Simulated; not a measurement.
Input:

Input:
```yaml
crystal:
  periodic: [false, false, false]
  atoms:
    - {symbol: C, position_ang: [-0.50525818, 0.31514551, 0.43933151]}
    - {symbol: O, position_ang: [0.29342343, -0.16781851, 1.15409621]}
    - {symbol: Mg, position_ang: [0.15361157, -0.11957976, -1.58030969]}
basis:
  gaussian:
    orbitals: def2-TZVP
hamiltonian:
  xc: b3lyp
  dispersion: d3bj
relax: {f_tol: 0.002, max_steps: 150}
```

Question: Predict the final energy.

Answer: -313.45610 Eh (B3LYP-D3(BJ)/def2-TZVP). The basis has 94 functions.
